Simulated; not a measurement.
Input (PBE-QIDH/def2-TZVPD):

Input:
```yaml
crystal:
  periodic: [false, false, false]
  atoms:
    - {symbol: Ta, position_ang: [-0.00000000, -0.00000000, -0.13492245]}
    - {symbol: C, position_ang: [0.00000000, 0.00000000, 1.64155649]}
basis:
  gaussian:
    orbitals: def2-TZVPD
hamiltonian:
  xc: {name: PBE-QIDH}
magnetization: {spin_polarized: true, initial_magnetization: 3}
correlation: {electrons: outside_noble_gas}
```

End of the output:

```
integrals: 0.03 GiB planned
610 factors; integrals over basis functions are off by at most 7.4e-4 eV
mean field: 0.27 GiB planned
mean field evaluation 1: about -2565.3591 eV, gradient 3.6e1 eV
mean field evaluation 2: about -2565.4809 eV, gradient 3.5e1 eV
mean field evaluation 4: about -2571.7822 eV, gradient 4.5e0 eV
mean field evaluation 8: about -2571.9428 eV, gradient 6.7e-1 eV
mean field evaluation 16: about -2572.0143 eV, gradient 1.0e-1 eV
mean field evaluation 32: about -2572.0150 eV, gradient 1.3e-5 eV
mean field evaluation 64: about -2568.8854 eV, gradient 2.0e1 eV
mean field evaluation 96: about -2571.0987 eV, gradient 9.3e-1 eV
mean field -2572.01500175 eV, -94.5198079400 hartree, gradient 4.1e-6 eV, S^2 3.905413; 8 other end points of the search recorded, 0 dependent functions left out
5 core orbitals not correlated
reference -2572.01501268 eV, -94.5198083416 hartree; 6, 3 occupied and 69, 72 virtual orbitals, 610 factors
second order -7.91964559 eV of doubles, -0.00000000 eV of singles
Total energy: -2574.65489455 eV, -94.6168222108 hartree
```

The spin state was set by rule; other spins were not relaxed.

The determinant is spin-contaminated: <S^2> is 3.91 against 3.75 for a pure state.
